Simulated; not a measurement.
Results of a calculation; reference values are marked as such.
Q: Species: Th2+. Configuration: [Rn] 5f1 6d1. Code: a radial shooting solver on a logarithmic mesh with Libxc functionals. Model: Dirac Kohn-Sham, PBE, spin-unpolarised, spherical densities, point nucleus; open shells are shared between the two j in proportion to 2j + 1; speed of light set to 274.072 atomic units (2 times the physical value, a model run). Some entries of the table are withheld. Estimate them.

orbital,occ.,eigenvalue (eV),<r> (bohr),<1/r> (bohr^-1)
1s1/2,2,-98791.36,0.01619,94.65
2s1/2,2,-17322.12,0.06763,22.71
2p1/2,2,-16734.18,0.05662,22.73
2p3/2,4,-16061.55,0.05888,21.47
3s1/2,2,-4338.642,0.1702,8.785
3p1/2,2,-4056.701,0.1612,8.738
3p3/2,4,-3904.872,0.1652,8.403
3d3/2,4,-3394.840,0.1431,8.341
3d5/2,6,-3355.383,0.1444,8.246
4s1/2,2,-1086.847,0.3662,3.916
4p1/2,2,-958.5141,0.3659,3.832
4p3/2,4,-919.8142,0.3739,3.713
4d3/2,4,-688.3643,0.3715,3.552
4d5/2,6,-679.2580,0.3741,3.518
4f5/2,6,(1),0.3645,(2)
4f7/2,8,(3),0.3659,(4)
5s1/2,2,-243.7043,0.7662,(5)
5p1/2,2,-195.1151,0.8014,1.683
5p3/2,4,-186.2480,0.8189,1.638
5d3/2,4,-105.0819,0.9224,1.428
5d5/2,6,-103.3960,0.9292,1.416
6s1/2,2,-47.3630,1.709,0.7571
6p1/2,2,-33.8942,1.916,(6)
6p3/2,4,-32.4602,1.964,(7)
5f5/2,0.428571,-17.4919,1.474,0.8996
5f7/2,0.571429,-17.3002,1.483,0.8943
6d3/2,0.4,(8),2.762,0.4579
6d5/2,0.6,(9),2.786,0.4537

A: 
(1) 4f5/2 eigenvalue (eV): -363.7603
(2) 4f5/2 <1/r> (bohr^-1): 3.263
(3) 4f7/2 eigenvalue (eV): -361.2528
(4) 4f7/2 <1/r> (bohr^-1): 3.249
(5) 5s1/2 <1/r> (bohr^-1): 1.778
(6) 6p1/2 <1/r> (bohr^-1): 0.6700
(7) 6p3/2 <1/r> (bohr^-1): 0.6515
(8) 6d3/2 eigenvalue (eV): -14.4725
(9) 6d5/2 eigenvalue (eV): -14.3133

Cost: the calculation behind this took 0.22 s of wall time on one thread (processor not recorded).
